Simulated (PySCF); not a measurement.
# [Cu(NCMe)2]+: computed shieldings and shifts

[Cu(NCMe)2]+, [C4H6CuN2]+, point group D3.

Bonds: Cu1-N2 1.863 Å, Cu1-N8 1.863 Å, N2-C3 1.154 Å, C3-C4 1.443 Å, N8-C9 1.154 Å, C9-C10 1.443 Å. C4 carries H5, H6, H7; C10 carries H11, H12, H13.

Total charge +1.

GIAO calculations in PySCF 2.14 on the PBE0-D3(BJ)/def2-SVP structure: isolated species, non-relativistic, equivalent atoms averaged; basis pcSseg-1 (pcSseg-2 on Cu).

(1) Give the isotropic shieldings (ppm) with B3LYP, PBE, PBE0.

(2) And the chemical shifts, against references computed in the same way?

(3) Which part of the shielding of Cu1 depends on the functional?

(4) What couplings does PBE/pcJ-1 (pcSseg-1 on Cu) (spin–dipole term only in couplings to heteroatoms) give?

Results:

(1) 
```json
{"atoms": "Cu1", "environment": "Cu bonded to 2 N", "B3LYP": "1115", "PBE": "996", "PBE0": "1171"}
{"atoms": "N2/N8", "environment": "nitrogen bonded to C, Cu", "B3LYP": "51.2", "PBE": "58.6", "PBE0": "54.4"}
{"atoms": "C3/C9", "environment": "carbon bonded to C, N", "B3LYP": "52.3", "PBE": "58.5", "PBE0": "55.9"}
{"atoms": "C4/C10", "environment": "carbon bonded to C, 3 H", "B3LYP": "178.7", "PBE": "179.4", "PBE0": "183.2"}
{"atoms": "H5/H6/H7/H11/H12/H13", "environment": "hydrogen on a carbon bonded to C", "B3LYP": "28.81", "PBE": "28.65", "PBE0": "28.68"}
{"atoms": "HOMO–LUMO gap (eV)", "environment": "–", "B3LYP": "6.73", "PBE": "4.59", "PBE0": "7.21"}
```

(2) 
```json
{"atoms": "N2/N8", "nucleus, reference": "¹⁵N, NH3", "B3LYP": "212.3", "PBE": "206.4", "PBE0": "211.3"}
{"atoms": "C3/C9", "nucleus, reference": "¹³C, TMS", "B3LYP": "126.9", "PBE": "121.5", "PBE0": "128.5"}
{"atoms": "C4/C10", "nucleus, reference": "¹³C, TMS", "B3LYP": "0.5", "PBE": "0.7", "PBE0": "1.2"}
{"atoms": "H5/H6/H7/H11/H12/H13", "nucleus, reference": "¹H, TMS", "B3LYP": "2.57", "PBE": "2.55", "PBE0": "2.59"}
```

(3) Diamagnetic: B3LYP 2407, PBE 2407, PBE0 2408 ppm; paramagnetic: B3LYP -1292, PBE -1411, PBE0 -1237 ppm. The diamagnetic part, set mainly by inner electrons, hardly moves; the paramagnetic part goes with low-lying magnetically allowed excitations and carries the spread.

(4) ¹J(C4,H5) = 135.4, ¹J(C3,C4) = 60.7, ¹J(N2,C3) = -38.4, ²J(H5,H6) = -17.2, ²J(C3,H5) = -8.2, ²J(N2,N8) = 3.5 Hz (averaged over equivalent pairs; isotopes ¹³C, ¹H, ¹⁵N).

Experimental scales use liquid or dissolved standards, which lie at an offset from isolated NH3 (liquid NH3: subtract about 20 ppm). Unscaled 15N shifts of sp2 nitrogen come out 20 to 40 ppm too high even then.

Wall-clock times with 13 atoms in the input: B3LYP/pcSseg-1 Cu:pcSseg-2 NMR shielding, 23 s; PBE0/pcSseg-1 Cu:pcSseg-2 NMR shielding, 37 s; PBE/pcSseg-1 Cu:pcSseg-2 NMR shielding, 43 s; PBE/pcJ-1 Cu:pcSseg-1 indirect spin-spin coupling, 62 s. They ran on one thread of Intel Xeon 6975P-C. Each time covers all that its run computed. The hosts were shared with other jobs, which can slow a run.
